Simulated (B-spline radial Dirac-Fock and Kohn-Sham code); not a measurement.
**Relativistic shifts of the levels of Hs⁶²⁺**

System: Hs⁶²⁺, 1s2 2s2 2p6 3s2 3p6 3d10 4s2 4p6 4d10 (predicted ground configuration).

Both columns are ΔSCF binding energies of the configuration average from an atomic code on a B-spline grid: non-relativistic Hartree-Fock with a point nucleus, and Dirac-Fock with a finite nucleus and the Coulomb interaction alone, averaged over the two j levels with weights 2j+1.

```csv
shell,Hartree-Fock (eV),Dirac-Fock (eV),shift (eV),shift (%)
1s,144323.3,177879.9,+33556.57,+23.25
2s,28863.7,38488.1,+9624.42,+33.34
2p,28140.6,31553.4,+3412.88,+12.13
3s,10156.6,12788.7,+2632.07,+25.91
3p,9803.6,10859.3,+1055.65,+10.77
3d,9159.5,9181.3,+21.74,+0.24
4s,4835.3,5747.2,+911.96,+18.86
4p,4663.5,5049.0,+385.55,+8.27
4d,4351.1,4393.4,+42.30,+0.97
```

Relativity binds 1s, 2s, 2p, 3s, 3p, 3d, 4s, 4p, 4d more strongly, among those listed most of all 2s in relative terms.

Values without a named source are computed, but for edge energies of neutral atoms, which are taken from tables.
